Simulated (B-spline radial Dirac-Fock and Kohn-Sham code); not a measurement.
Compton profile of Am⁶⁵⁺

System: the Am⁶⁵⁺ ion in the configuration [Ar] 3d10 4s2.

Model: the impulse approximation on relativistic Hartree-Fock (Dirac-Fock) wave functions, averaged over the configuration. Program: an atomic code on a B-spline grid. pz is in atomic units of momentum; subshell profiles are per electron, for a selection of subshells; open shells are spread over both j values by their weights.

```
 pz   J total  J 1s1/2   J 2p3/2   J 4s1/2
  0    0.8679  0.00705    0.0146    0.0901
0.5    0.8653  0.00705    0.0146    0.0890
0.6    0.8642  0.00705    0.0146    0.0885
0.8    0.8613  0.00705    0.0146    0.0873
  1    0.8577  0.00705    0.0146    0.0858
1.2    0.8533  0.00705    0.0146    0.0840
1.4    0.8483  0.00705    0.0146    0.0819
1.6    0.8426  0.00705    0.0146    0.0795
1.8    0.8363  0.00705    0.0146    0.0770
  2    0.8295  0.00705    0.0146    0.0742
2.5    0.8105  0.00704    0.0146    0.0666
  3    0.7896  0.00704    0.0146    0.0585
  4    0.7456  0.00703    0.0146    0.0424
  5    0.7037  0.00701    0.0146    0.0291
  7    0.6352  0.00697    0.0145    0.0151
 10    0.5501  0.00688    0.0143    0.0127
 15    0.3870  0.00667    0.0134   0.00643
 20    0.2540  0.00640    0.0118   0.00181
 30    0.1171  0.00570   0.00771   0.00124
 40   0.05904  0.00490   0.00426  0.000410
 60   0.02017  0.00336   0.00110  4.86e-05
100  0.005039  0.00140  9.18e-05  3.28e-05
```

J(0) = 0.8679. The 4s1/2 subshell gives the largest part, 21 %.

Mean momentum ⟨p⟩ by subshell (a.u.): 1s1/2 119, 2s1/2 42.2, 2p1/2 54.6, 2p3/2 43.1, 3s1/2 21.4, 3p1/2 25.3, 3p3/2 22.0, 3d3/2 26.2, 3d5/2 25.2, 4s1/2 13.4.

Values without a named source are computed, but for edge energies of neutral atoms, which are taken from tables.
